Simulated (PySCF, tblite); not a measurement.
Isomers of C4H8F2O2. All values are computed: GFN2-xTB (tblite) harmonic vibrations without scaling, gas phase. The method is semi-empirical: single wavenumbers can be off by several per cent or more. One conformer each.

Electronic energies: PBE0/pcSseg-1 single points on the GFN2-xTB geometries (PySCF, gas phase).

| SMILES | electronic energy, lowest = 0 (kJ/mol) |
| --- | --- |
| COCC(F)(F)OC | 10.4 |
| CO[C@@H](F)COCF | 31.3 |
| COC(F)(CF)OC | 21.0 |
| CC(OCF)OCF | 0.0 |
| CO[C@@H](F)[C@H](F)OC | 30.1 |

**Question.** How do GFN2-xTB zero-point energies change the relative energies?

**Answer.** 
```tsv
SMILES	ZPE (kJ/mol)	of it from modes above 1550 cm⁻¹	electronic (kJ/mol)	with ZPE, lowest = 0 (kJ/mol)	lowest mode (cm⁻¹)	rings
CC(OCF)OCF	319.5	141.7	0.0	0.0	9	0
COCC(F)(F)OC	316.9	142.4	10.4	7.8	44	0
COC(F)(CF)OC	316.4	143.4	21.0	17.9	73	0
CO[C@@H](F)[C@H](F)OC	316.9	141.4	30.1	27.5	50	0
CO[C@@H](F)COCF	318.9	141.2	31.3	30.7	36	0
```

The zero-point energies span 3.1 kJ/mol, from `COC(F)(CF)OC` to `CC(OCF)OCF`. The order is unchanged.

**Question.** And how do the electronic energies of GFN2-xTB itself compare?

**Answer.** `CC(OCF)OCF` 0.0; `COCC(F)(F)OC` 9.6; `COC(F)(CF)OC` 8.9; `CO[C@@H](F)[C@H](F)OC` 30.8; `CO[C@@H](F)COCF` 25.1 kJ/mol, lowest = 0. Against the energies above, taken from the same isomer `CC(OCF)OCF`, the largest difference is 12.1 kJ/mol.

**Question.** What do entropy and thermal enthalpy add at 298.15 K and 1 bar (rigid rotor, harmonic oscillator, one conformer each)?

**Answer.** 
| SMILES | point group | symmetry number | S (J/(mol K)) | H − H(0) (kJ/mol) | ZPE + H − H(0) − TS (kJ/mol) |
| --- | --- | --- | --- | --- | --- |
| COCC(F)(F)OC | C1 | 1 | 397.9 | 27.18 | 225.4 |
| COC(F)(CF)OC | C1 | 1 | 398.5 | 27.61 | 225.2 |
| CO[C@@H](F)[C@H](F)OC | C2 | 2 | 398.2 | 27.56 | 225.7 |
| CO[C@@H](F)COCF | C1 | 1 | 403.3 | 26.74 | 225.4 |

Not tabulated: `CC(OCF)OCF` (lowest mode only 8 cm⁻¹).

Wall times with 16 atoms in the input: PBE0/pcSseg-1 NMR shielding in PySCF (5 runs), 19 to 86 s each. They ran on one thread of various AMD EPYC and Arm Neoverse processors. The hosts were shared, so the times are rough.
